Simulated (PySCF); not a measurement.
## Substituent effects on chemical shifts

Parent skeleton `[CH2:1]=[C:2]([CH3:3])[O:4][SiH2:5][CH2:6][F:7]`; one hydrogen on atom 1 is replaced by X. Hydrogens on one atom are averaged.

All values are calculated (PySCF 2.14.0 with density-fitted response routines): PBE0/pcSseg-1 with gauge-including orbitals, geometry from GFN2-xTB. Averaged over atoms made equivalent by symmetry, fast rotation or ring inversion, one computed conformer, no solvent model, no relativistic terms.

References, each an isolated molecule treated in the same way: ¹³C, ²⁹Si, ¹H vs TMS; H2O for ¹⁷O; ¹⁹F against CFCl3.

Parent (X = H): C1 98.5, C2 160.7, C3 21.7, O4 108.9, Si5 -36.1, C6 76.9, F7 -316.7, H(C1) 4.45, H(C3) 2.02 ppm. Effects are Δδ = δ(X) − δ(H), positive for deshielding.

Four derivatives gave (Δδ, ppm):
```csv
compound,C1,C2,C3,O4,Si5,C6,F7,H(C1),H(C3)
1,+35.1,-15.0,-8.1,-35.0,+0.8,+0.1,-0.3,+2.00,+0.11
2,-0.4,+6.4,-2.5,+5.9,+0.9,+0.0,-0.1,+0.70,+0.25
3,+20.7,+12.0,+1.7,+9.2,+3.5,-0.5,-0.4,+0.95,+0.16
4,+11.7,+4.0,-3.5,+5.9,+0.6,+0.0,+0.1,+0.88,+0.13
```

Their substituents are CH2F, CHO, OSiH3, propynyl. Which is which?

Answers

1: X = OSiH3 (C/C(=C\O[SiH3])O[SiH2]CF); 2: X = propynyl (CC#C/C=C(\C)O[SiH2]CF); 3: X = CHO (C/C(=C/C=O)O[SiH2]CF); 4: X = CH2F (C/C(=C\CF)O[SiH2]CF).

Unscaled 19F shifts against computed CFCl3 carry errors that often reach 10 to 50 ppm. Unscaled 17O shifts of doubly bonded oxygen tend to come out too high, by tens of ppm or more. Experimental scales use liquid or dissolved standards, which lie at an offset from isolated H2O (liquid H2O: subtract about 36 ppm).

Run times: 5 timed runs behind this (PBE0/pcSseg-1 NMR shielding; inputs of 16 to 21 atoms) took 31 to 52 s of wall time each (median 48 s), on one thread of Arm Neoverse N1 or Arm Neoverse V2. The hosts were shared with other jobs.
